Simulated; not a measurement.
Reactions of CH₈SeSi₂, SMILES `C[SiH]([SiH3])[SeH]`.

Computed with an electronic-structure code on PBE0-D4/def2-TZVP structures; ΔE is electronic, products minus reactants. CBS: MP2 limit from def2 TZ/QZ plus the TZ coupled-cluster correction, frozen cores. This one scheme is used for every species, atoms too. DFT in def2-TZVPP. Open shells (•) are unrestricted, without spin–orbit coupling. Spin–orbit coupling would lower the free atoms: a little for C, Si; clearly for Se. def2 core potentials past Kr. For Sb, Se, Sn, V outer-core shells are correlated without core-valence functions, so the limit isn't a true one: a few kJ/mol of doubt a bond, and 10 to 20 or more in all where bonds break to atoms. Scalar relativity is left out up to krypton. One conformer a species, not always the lowest.

| reaction | CCSD(T)/CBS(def2) (kJ/mol) |
| --- | --- |
| `C[SiH]([SiH3])[SeH]` + NH₃ → `C[SiH](N)[SeH]` + SiH₄ | ? |
| `C[SiH]([SiH3])[SeH]` → `C[SiH2][SiH2][SeH]` | 3 |
| `C[SiH]([SiH3])[SeH]` → `[CH2]` (triplet) + `[SiH3][SiH2][SeH]` | ? |
| `C[SiH]([SiH3])[SeH]` → `[SiH3][SeH]` + `C[SiH]` | 243 |
| `C[SiH]([SiH3])[SeH]` + `ClC[SiH2][SbH2]` → `C[SiH]([SiH3])[SbH2]` + `ClC[SiH2][SeH]` | -6 |
| `C[SiH]([SiH3])[SeH]` + `BCCN` → `C[SiH](N)[SeH]` + `BCC[SiH3]` | -119 |
| `C[SiH]([SiH3])[SeH]` → C• + 8 H• + Se• + 2 Si• | ? |
| `C[SiH]([SiH3])[SeH]` + H₂O → `C[SiH](O)[SiH3]` + H₂Se | -13 |
| `C[SiH]([SiH3])[SeH]` + `[NH]=[V]([F])([F])[F]` → `C[N]=[V]([F])([F])[F]` + `[SiH3][SiH2][SeH]` | 31 |
| `C[SiH]([SiH3])[SeH]` + `C[O][SnH]([Cl])[Cl]` → `CO[SiH](C)[SiH3]` + `[Cl][SnH]([Cl])[SeH]` | -70 |

(1) Fill in the missing values. (Best estimate.)

Largest T1 diagnostic: 0.029, for `[NH]=[V]([F])([F])[F]`, so its coupled-cluster energy is less sure.

Answers

(1) The program gave: `C[SiH]([SiH3])[SeH]` + NH₃ → `C[SiH](N)[SeH]` + SiH₄: -52.8 kJ/mol; `C[SiH]([SiH3])[SeH]` → `[CH2]` (triplet) + `[SiH3][SiH2][SeH]`: +480.1 kJ/mol; `C[SiH]([SiH3])[SeH]` → C• + 8 H• + Se• + 2 Si•: +3800.8 kJ/mol.

Wall-clock times of runs on species here (3 to 15 atoms): PBE0-D4/def2-TZVPP single point (22 runs), 0.2 to 8 s each on 2 to 8 threads, plus one NVIDIA H100 GPU for one of the runs; CCSD(T)/def2-TZVPP single point (22 runs), 0.3 s to 10 min each on 2 to 8 threads, plus one NVIDIA H100 GPU for one of the runs. They ran on various AMD EPYC and Arm Neoverse processors (where recorded). Some hosts and some GPUs were shared with other jobs. The program was a development build.
